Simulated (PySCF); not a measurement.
C4H5FO2, SMILES C[C@H]1OC=C(F)O1. Heavy atoms are numbered as in [CH3:1][C@H:2]1[O:3][CH:4]=[C:5]([F:6])[O:7]1. Hydrogens are named by the atom that carries them.

Geometry: PBE-D3(BJ)/def2-SVP. The structure was generated by enumeration; whether it is a known compound was not checked. One conformer was computed; it need not be the lowest.

These are PBE/def2-TZVP run with PySCF values and carry that method's errors.

Atomic charges (e), one atom of each kind:

```
atom      meta-Löwdin  Löwdin    IAO
--------  -----------  ------  -----
C1 (CH3)        -0.37   -0.29  -0.45
C2 (CH)          0.30       ?   0.27
O3              -0.34       ?  -0.35
C4 (CH)         -0.08       ?  -0.11
C5               0.38   -0.47   0.39
F6              -0.21    0.25  -0.22
O7              -0.33    0.27  -0.34
H on C1          0.13       ?   0.16
H on C2          0.12       ?   0.15
H on C4          0.15    0.14   0.18
```

Task: Some entries are withheld; supply them. (An estimate is asked for; the answer gives what the named calculation found.)

Result: 
- C2 (CH), Löwdin: -0.36
- O3, Löwdin: 0.23
- C4 (CH), Löwdin: -0.30
- H on C1, Löwdin: 0.14
- H on C2, Löwdin: 0.14

Computed Mayer and Wiberg (Löwdin basis) orders of the bonds:
```json
[
 {"bond": "C1–C2", "Mayer": "1.01", "Wiberg": "1.29"},
 {"bond": "C2–O3", "Mayer": "1.00", "Wiberg": "1.39"},
 {"bond": "O3–C4", "Mayer": "1.01", "Wiberg": "1.48"},
 {"bond": "C4–C5", "Mayer": "1.75", "Wiberg": "1.92"},
 {"bond": "C5–F6", "Mayer": "1.16", "Wiberg": "1.83"},
 {"bond": "C2–O7", "Mayer": "0.96", "Wiberg": "1.32"},
 {"bond": "C5–O7", "Mayer": "1.11", "Wiberg": "1.55"}
]
```
